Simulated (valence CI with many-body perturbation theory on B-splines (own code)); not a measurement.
**Lv LXXVI: calculated level list**

Method: configuration interaction combined with many-body perturbation theory (CI+MBPT): five valence electrons over a frozen Dirac-Fock core [Kr], radial functions for each j: 7 s, 7 p, 8 d, 6 f, 4 g, 1 h, with the one-electron correlation potential Σ1, the two-electron term Σ2, the three-electron term Σ3, Breit, model QED; selected CI, second order for the rest, scaled by the run's own slope (own B-spline code, finite nucleus).

The last digits are not significant, and no measured levels were compared; by estimate large intervals hold to a few tenths of a per cent, small ones and those within an open d or f shell to about a per cent. Excitations out of the core, of the other parity, are not computed and may begin above about 269 eV (a cautious bound); beyond it only levels of the ground parity were kept, without lifetimes. The start configuration was taken from a lighter ion of the sequence.

Levels 1 to 27 of 27, with energies above the lowest level, (4d3/2^4 4d5/2) J=5/2. "Leading %" is the weight of the configuration and term that name the level; weights of strongly mixed levels are sums over their largest components and can fall short. In the jj column 3d3/2^4 stands for four electrons in 3d with j = 3/2.

| No. | Configuration | Term | J | E (eV) | Leading % | Leading jj | Second component | g |
| --- | --- | --- | --- | --- | --- | --- | --- | --- |
| 1 | 4d5 | 2D | 5/2 | 0.00 | 29 | 4d3/2^4 4d5/2 (100 %) | 21 % 4d5 2F | 1.205 |
| 2 | 4d5 | 6S | 5/2 | 176.99 | 27 | 4d3/2^3 4d5/2^2 (99 %) | 26 % 4d5 4P | 1.303 |
| 3 | 4d5 | 4G | 7/2 | 184.93 | 28 | 4d3/2^3 4d5/2^2 (100 %) | 26 % 4d5 2F | 1.167 |
| 4 | 4d5 | 2H | 11/2 | 186.31 | 48 | 4d3/2^3 4d5/2^2 (100 %) | 26 % 4d5 4G | 1.081 |
| 5 | 4d5 | 4D | 3/2 | 186.51 | 36 | 4d3/2^3 4d5/2^2 (100 %) | 24 % 4d5 4P | 1.090 |
| 6 | 4d5 | 2G | 9/2 | 190.44 | 39 | 4d3/2^3 4d5/2^2 (100 %) | 22 % 4d5 4F | 1.120 |
| 7 | 4d5 | 2D | 5/2 | 193.56 | 44 | 4d3/2^3 4d5/2^2 (99 %) | 22 % 4d5 2F | 1.112 |
| 8 | 4d5 | 2G | 7/2 | 196.28 | 39 | 4d3/2^3 4d5/2^2 (100 %) | 39 % 4d5 2F | 1.046 |
| 9 | 4d5 | 2S | 1/2 | 197.73 | 38 | 4d3/2^3 4d5/2^2 (99 %) | 28 % 4d5 4P | 1.655 |
| 10 | 4d5 | 2D | 3/2 | 210.96 | 69 | 4d3/2^3 4d5/2^2 (99 %) | 14 % 4d5 4F | 0.813 |
| 11 | 4d5 | 6S | 5/2 | 360.90 | 41 | 4d3/2^2 4d5/2^3 (99 %) | 25 % 4d5 4G | 1.347 |
| 12 | 4d5 | 4D | 7/2 | 367.80 | 52 | 4d3/2^2 4d5/2^3 (100 %) | 43 % 4d5 4G | 1.204 |
| 13 | 4d5 | 4G | 11/2 | 368.40 | 52 | 4d3/2^2 4d5/2^3 (100 %) | 48 % 4d5 2I | 1.090 |
| 14 | 4d5 | 4G | 9/2 | 369.65 | 66 | 4d3/2^2 4d5/2^3 (100 %) | 33 % 4d5 2G | 1.138 |
| 15 | 4d5 | 2I | 13/2 | 372.48 | 100 | 4d3/2^2 4d5/2^3 (100 %) |  | 1.063 |
| 16 | 4d5 | 4D | 1/2 | 373.24 | 80 | 4d3/2^2 4d5/2^3 (100 %) | 20 % 4d5 2S | 0.389 |
| 17 | 4d5 | 4P | 3/2 | 374.52 | 54 | 4d3/2^2 4d5/2^3 (100 %) | 36 % 4d5 4F | 1.149 |
| 18 | 4d5 | 2F | 5/2 | 374.97 | 42 | 4d3/2^2 4d5/2^3 (100 %) | 34 % 4d5 4D | 1.016 |
| 19 | 4d5 | 2H | 9/2 | 379.22 | 53 | 4d3/2^2 4d5/2^3 (100 %) | 47 % 4d5 4F | 1.096 |
| 20 | 4d5 | 2G | 7/2 | 380.82 | 61 | 4d3/2^2 4d5/2^3 (100 %) | 36 % 4d5 2F | 0.978 |
| 21 | 4d5 | 2D | 3/2 | 381.95 | 80 | 4d3/2^2 4d5/2^3 (99 %) | 19 % 4d5 4D | 0.864 |
| 22 | 4d5 | 4F | 5/2 | 382.14 | 66 | 4d3/2^2 4d5/2^3 (100 %) | 26 % 4d5 2D | 1.048 |
| 23 | 4d5 | 4P | 1/2 | 386.89 | 52 | 4d3/2^2 4d5/2^3 (99 %) | 46 % 4d5 2P | 1.725 |
| 24 | 4d5 | 2G | 7/2 | 387.31 | 50 | 4d3/2^2 4d5/2^3 (99 %) | 30 % 4d5 2F | 1.021 |
| 25 | 4d5 | 2G | 9/2 | 393.64 | 82 | 4d3/2^2 4d5/2^3 (100 %) | 9 % 4d5 2H | 1.099 |
| 26 | 4d5 | 2P | 3/2 | 404.01 | 74 | 4d3/2^2 4d5/2^3 (100 %) | 23 % 4d5 2D | 1.172 |
| 27 | 4d5 | 2D | 5/2 | 407.85 | 83 | 4d3/2^2 4d5/2^3 (99 %) | 9 % 4d5 2F | 1.170 |

The ionisation energy to 4d4 3P_0 of the next ion comes out as 5890.4 eV. All 27 levels together are meant to be complete up to 269.31 eV.

Time and hardware: the calculation behind this needed 2.4 min of wall time on one thread of Intel Xeon at 2.3 GHz. The host was shared with other jobs, which can slow a run.
